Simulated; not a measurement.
A set of 12 reactions (substitution), with CCSD(T)/CBS values in kJ/mol:

```tsv
reaction	ΔE
`CC(F)=C=N` + `CO[Si](F)(F)S` → `CO[Si](F)(F)SC` + `N=C=CF`	32.1
`C[CH2][Al]([SiH3])[Cl]` + `N[SiH](O)Br` → `CO[SiH](N)Br` + `[CH3][Al]([SiH3])[Cl]`	40.3
`[CH3][AlH][SiH3]` + `C=C(O)Cl` → `C=C(Cl)OC` + `[AlH2][SiH3]`	87.6
`N#C[Si](F)(F)F` + `O[SiH3]` → `N#CO[SiH3]` + `F[SiH](F)F`	105.2
`NB(O)C=O` + `NC(F)[SiH3]` → `O=CNC(F)[SiH3]` + `NBO`	-36.7
`[CH3][GeH2][CH2]Br` + HCl → `ClCBr` + `[CH3][GeH3]`	66.0
`CB(C)C` + `BC(O)[SiH3]` → `BC([SiH3])OC` + `CBC`	92.2
`CB(C)C` + `F[Si](F)(F)S` → `CS[Si](F)(F)F` + `CBC`	59.9
`BCCBO` + HBr → `OBCCBr` + BH₃	43.0
`NCB[TeH]` + `CCO` → `CCOCN` + `B[TeH]`	36.9
`[CH3][GeH]([CH3])[Br]` + `[OH][Au]` → `C[O][Au]` + `[CH3][GeH2][Br]`	99.6
`OC#C[SiH3]` + CH₃OH → `COC#C[SiH3]` + H₂O	-21.2
```

Computed with an electronic-structure code on PBE0-D4/def2-TZVP structures; ΔE is electronic, products minus reactants. CCSD(T)/CBS adds triple-zeta CCSD(T) − MP2 to the extrapolated MP2 energy (def2 sets, frozen cores). This one scheme is used for every species. DFT in def2-TZVPP. B3LYP here is the variant with VWN-RPA as its local correlation; programs differ in this. def2 core potentials past Kr. For Au, Br, Ge, Te outer-core shells are correlated without core-valence functions, which leaves a few kJ/mol of doubt a bond. Scalar relativity is left out up to krypton. One conformer a species, not always the lowest.

Give the mean, mean absolute and largest difference (level minus CCSD(T)/CBS, kJ/mol) for: PBE-D4, ωB97X-V, ωB97M-V, B2PLYP, PBE, PBE0, B3LYP, HF/def2-TZVPP, MP2/def2-TZVPP, CCSD(T)/def2-TZVPP, MP2/def2-QZVPP, SCS-MP2/def2-QZVPP, HF/CBS(def2), CCSD/CBS(def2). (Estimate.)

The calculation gave: 
```csv
level,mean,mean absolute,largest
PBE-D4,-5.0,7.2,-22.1
ωB97X-V,-4.5,5.7,-14.5
ωB97M-V,-1.2,3.0,-7.0
B2PLYP,-4.0,4.9,-10.2
PBE,-4.7,8.2,-23.1
PBE0,-2.7,6.4,-19.3
B3LYP,-5.9,8.2,-17.8
HF/def2-TZVPP,-7.6,9.3,-14.3
MP2/def2-TZVPP,0.8,3.1,7.1
CCSD(T)/def2-TZVPP,-1.2,2.6,-5.7
MP2/def2-QZVPP,1.4,3.5,9.5
SCS-MP2/def2-QZVPP,-1.5,1.8,-5.7
HF/CBS(def2),-7.8,9.3,-14.5
CCSD/CBS(def2),0.6,0.7,1.7
```

The largest T1 diagnostic in the set is 0.033, for `C[O][Au]` (customary mark 0.02).

CCSD(T)/CBS is a level of theory with its own doubt, and the functionals carry their triple-zeta basis error, so these figures describe this set and don't rank the functionals.

Wall-clock times of runs on species here (2 to 14 atoms): PBE-D4/def2-TZVPP single point (46 runs), 0.25 to 5.5 s each on 2 to 4 threads, plus one NVIDIA H100 GPU for one of the runs; CCSD(T)/def2-QZVPP single point (9 runs), 0.95 s to 7.5 min each on 2 threads, plus one NVIDIA H100 GPU for 3 of the runs; PBE0-D4/def2-TZVP relaxation (46 runs), 0.65 to 94 s each on 2 to 4 threads, plus one NVIDIA H100 GPU for 4 of the runs; PBE0-D4/def2-TZVP vibrational analysis (34 runs), 0.8 s to 4.9 min each on 2 to 4 threads. They ran on various AMD EPYC, Arm Neoverse and Intel Xeon processors (where recorded). Some hosts and some GPUs were shared, and the program was a development build.
